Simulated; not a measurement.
Reaction (ligand exchange at the Si–C bond): `O[SiH2]C(O)(F)F` + `OC(O)F` → `O[SiH2]OC(O)F` + `OC(F)F`

Isolated molecules relaxed with PBE0-D4/def2-TZVP; ΔE leaves out vibrations. CBS: MP2 limit from def2 TZ/QZ plus the TZ coupled-cluster correction, frozen cores. One conformer a species, not always the lowest.

`O[SiH2]C(O)(F)F`:

Cartesian coordinates in Å:
```
O -1.815 0.568 0.837
Si -0.723 -0.624 0.583
C 0.782 0.058 -0.409
O 0.452 0.432 -1.662
F 1.329 1.127 0.268
F 1.792 -0.868 -0.443
H -1.525 1.354 1.303
H -1.391 -1.675 -0.210
H -0.140 -1.155 1.839
H 1.239 0.783 -2.104
```

`OC(O)F`:

Cartesian coordinates in Å:
```
O 0.307 0.341 1.105
C 0.202 0.213 -0.265
O -0.777 -0.662 -0.651
F 1.424 -0.229 -0.662
H -0.534 0.671 1.436
H -0.001 1.161 -0.774
H -0.621 -1.496 -0.189
```

`O[SiH2]OC(O)F`:

Cartesian coordinates in Å:
```
O -1.996 0.120 -0.876
Si -0.487 -0.348 -1.297
O 0.678 0.380 -0.360
C 0.607 0.521 0.997
O 1.834 0.539 1.564
F -0.137 -0.554 1.498
H -2.380 -0.288 -0.098
H -0.228 0.153 -2.658
H -0.339 -1.819 -1.196
H 0.072 1.423 1.301
H 2.377 -0.127 1.126
```

`OC(F)F`:

Z-matrix (Å, degrees):
```
C
F 1 1.355
F 1 1.355 2 105.7
O 1 1.346 2 111.4 3 -121.2
H 1 1.091 2 109.4 3 117.7
H 4 0.966 1 108.8 2 58.9
```

```json
{"level": "SCS-MP2/def2-TZVPP", "ΔE (kcal/mol)": "-35.7"}
{"level": "MP2/def2-QZVPP", "ΔE (kcal/mol)": "-35.3"}
```

Question: What does CCSD(T)/CBS give? (An estimate is asked.)

Answer: the program gave: -33.9 kcal/mol. The listed levels differ from it by -1.8, -1.4 kcal/mol.

Largest T1 diagnostic among the species: 0.012.

In def2-TZVPP, CCSD(T) changes the Hartree–Fock value by +3.6 kcal/mol (the triples alone add +0.5 kcal/mol) and MP2 changes it by +2.6 kcal/mol. From PBE to PBE0 (25 % exact exchange), in def2-TZVPP and without D4, ΔE moves by −2.0 kcal/mol.

CCSD(T)/CBS has its own doubt, a few kJ/mol and more with outer-core shells, so smaller differences from it don't rank the levels.

Wall-clock times of runs on species here (6 to 11 atoms): PBE0-D4/def2-TZVPP single point (4 runs), 1.4 to 3.6 s each; MP2/def2-QZVPP single point (4 runs), 7.5 to 28 s each; PBE0-D4/def2-TZVP relaxation (4 runs), 12 to 54 s each; PBE0-D4/def2-TZVP vibrational analysis (3 runs), 39 s to 2.2 min each; CCSD(T)/def2-TZVPP single point (4 runs), 18 s to 5.9 min each. They ran on 2 to 4 threads of Arm Neoverse V1 or Arm Neoverse V2 (where recorded). Some hosts were shared, and the program was a development build.
